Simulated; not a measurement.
Computed with an electronic-structure code on PBE0-D4/def2-TZVP structures; ΔE is electronic, products minus reactants. CBS: MP2 limit from def2 TZ/QZ plus the TZ coupled-cluster correction, frozen cores. DFT in def2-TZVPP. B3LYP here is the variant with VWN-RPA as its local correlation; programs differ in this. For Ga outer-core shells are correlated without core-valence functions, which leaves a few kJ/mol of doubt a bond. Scalar relativity is left out up to krypton. One conformer a species, not always the lowest.

Consider the redistribution: `F[SiH2][GaH2]` + `C[SiH](F)S` → `F[SiH2][SiH](F)S` + `[CH3][GaH2]`.

Problem. Is it downhill or uphill in electronic energy at CCSD(T)/CBS, and by how much? (An estimate is asked.)

Solution. Computed: Uphill: ΔE = +37.1 kJ/mol.

Problem. What do these levels give: B97M-V, PBE0-D4, B3LYP-D4, r2SCANh-D4, PBE, BLYP, r2SCAN, BHLYP, HF/def2-TZVPP, CCSD/def2-TZVPP, CCSD(T)/def2-TZVPP, SCS-MP2/def2-QZVPP? (Best estimate.)

Solution. The calculation gave: B97M-V 40.9, PBE0-D4 37.5, B3LYP-D4 37.6, r2SCANh-D4 39.4, PBE 36.1, BLYP 37.9, r2SCAN 39.1, BHLYP 42.4, HF/def2-TZVPP 44.4, CCSD/def2-TZVPP 39.6, CCSD(T)/def2-TZVPP 38.0, SCS-MP2/def2-QZVPP 37.0 kJ/mol.

Largest T1 diagnostic among the species: 0.013.

Leaving LDA and LC-ωPBE aside and taking each functional with its dispersion term where it has one, the values, not all of them listed here, spread over 7.8 kJ/mol, from revPBE-D4 to ωB97M-V. In def2-TZVPP, CCSD(T) changes the Hartree–Fock value by −6.4 kJ/mol (the triples alone add −1.6 kJ/mol) and MP2 changes it by −7.7 kJ/mol.

Wall-clock times of runs on species here (7 to 9 atoms): revPBE-D4/def2-TZVPP single point (4 runs), 0.95 to 2 s each; B3LYP-D4/def2-TZVPP single point (4 runs), 1.9 to 5.5 s each; wB97M-V/def2-TZVPP single point (4 runs), 4.7 to 12 s each; PBE0-D4/def2-TZVP vibrational analysis (4 runs), 40 s to 2.1 min each. They ran on 2 to 4 threads of Arm Neoverse V1 or Intel Xeon 6975P-C (where recorded). Some hosts were shared, so the times are rough. The program was a development build.
